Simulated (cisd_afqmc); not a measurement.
Input (AFQMC/CISD/cc-pVTZ for the saddle point of H + CH2=NH → CH2NH2, at its ωB97X-D3(BJ)/def2-SVP geometry; cisd_afqmc is a phaseless AFQMC code with CISD trial states that reads the integrals written by the unnamed code):

Unnamed-code input:
```python
import cisd_afqmc

open("ham.yaml", "w").write("""\
crystal:
  periodic: [false, false, false]
  atoms:
    - {symbol: C, position_ang: [-0.31580000, -0.11062941, -0.60134706]}
    - {symbol: N, position_ang: [0.27230000, 0.24117059, 0.47375294]}
    - {symbol: H, position_ang: [1.28490000, 0.09117059, 0.41925294]}
    - {symbol: H, position_ang: [-1.41050000, -0.01942941, -0.66674706]}
    - {symbol: H, position_ang: [0.20200000, -0.52252941, -1.48494706]}
    - {symbol: H, position_ang: [-0.08770000, -0.57362941, 2.02425294]}
basis:
  gaussian:
    orbitals: cc-pVTZ
magnetization: {spin_polarized: true, initial_magnetization: 1}
correlation: {method: ccsd, electrons: outside_noble_gas, hamiltonian_folder: ham}
""")
rep = cisd_afqmc.dft("ham.yaml")
e_ccsd = rep["correlation"]["coupled_cluster"]["energy"]["hartree"]
out = cisd_afqmc.run("ham", e_ccsd, trial="CISD", walkers=1000, populations=1, threads=12, dt=0.005, steps=40, early=24, settle=10, least=100,
    cut=5e-5, rank_cut=2e-4, target=0.0004, seconds=1000, seed=4, memory=62639, gpu=True)
```

Output:

```
orbitals 114, occupied [7, 6], factors 578 of 653, rank of the doubles 523 of 1397
E(HF) = -94.554144
E(CCSD) on the cut factors = -94.948954, shift to the whole factors -0.000009
Energy of the trial state on the determinant = -94.948927
  tau behind 7.2 of longer steps, mean of the populations' last blocks
   2.0  -94.96649
   4.0  -94.96683
   6.0  -94.96931
   8.0  -94.96672
  10.0  -94.96564
  12.0  -94.96568
  14.0  -94.96831
  16.0  -94.96763
  18.0  -94.96647
  20.0  -94.96691
  22.0  -94.96766
blocks 100 (0 outliers left out), error by blocks joined: 1: 0.00023, 2: 0.00028, 4: 0.00030, 8: 0.00036
E(AFQMC/CISD) = -94.96711 +/- 0.00036
```

The determinant is spin-contaminated: <S^2> is 0.91, 0.16 over the pure value.
